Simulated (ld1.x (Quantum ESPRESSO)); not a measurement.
# hafnium (Hf): excitation energies, all-electron against ultrasoft

* Element: hafnium
* Generator: ld1.x (Quantum ESPRESSO) 7.5
* Type: ultrasoft
* Functional: PBE
* Relativity: scalar-relativistic
* Frozen core: [Xe] 4f14
* Valence charge: 4
* Reference configuration: 5d2 6s1.5 6p0 (charge +0.5)
* Partial waves: 6s (bound): rcut 3.15, rcutus 3.55 bohr; 6s channel at 0.15 Ry: rcut 3.15, rcutus 3.55 bohr; 6p (bound, empty): rcut 3.40, rcutus 4.45 bohr; 6p channel at 0.2 Ry: rcut 3.40, rcutus 4.45 bohr; 5d (bound): rcut 1.90, rcutus 2.60 bohr; 5d channel at 0.5 Ry: rcut 1.90, rcutus 2.60 bohr; 5f channel at 0.5 Ry: rcut 3.20, rcutus 4.35 bohr
* Local potential: all-electron potential smoothed inside 3.35 bohr (lloc = -1)
* Core correction: a·sin(br)/r model core inside 2.60 bohr
* Augmentation charge: built from norm-conserving waves at rcut, not smoothed further

Energies are relative to the spin-unpolarised reference configuration 5d2 6s1.5 6p0; without spin polarisation the order of configurations can differ from experiment. Not all tests gave a result: test run stopped at test 4 of 7 (negative rho).

| valence configuration | charge | ΔE all-electron (eV) | error AE − PS (meV) |
| --- | --- | --- | --- |
| 5d2 6s2 6p0 | 0 | -3.254 | +0.6 |
| 5d2 6s1 6p0 | +1 | 4.722 | -2.4 |
| 5d2 6s0 6p0 | +2 | 18.902 | +2.4 |

Levels in the configuration 5d2 6s2 6p0:

| level | all-electron (eV) | pseudo (eV) |
| --- | --- | --- |
| 5d | -2.689 | -2.682 |
| 6s | -5.108 | -5.106 |

Time and hardware: the run behind this took 1.7 s (wall time) on one thread (processor not recorded).
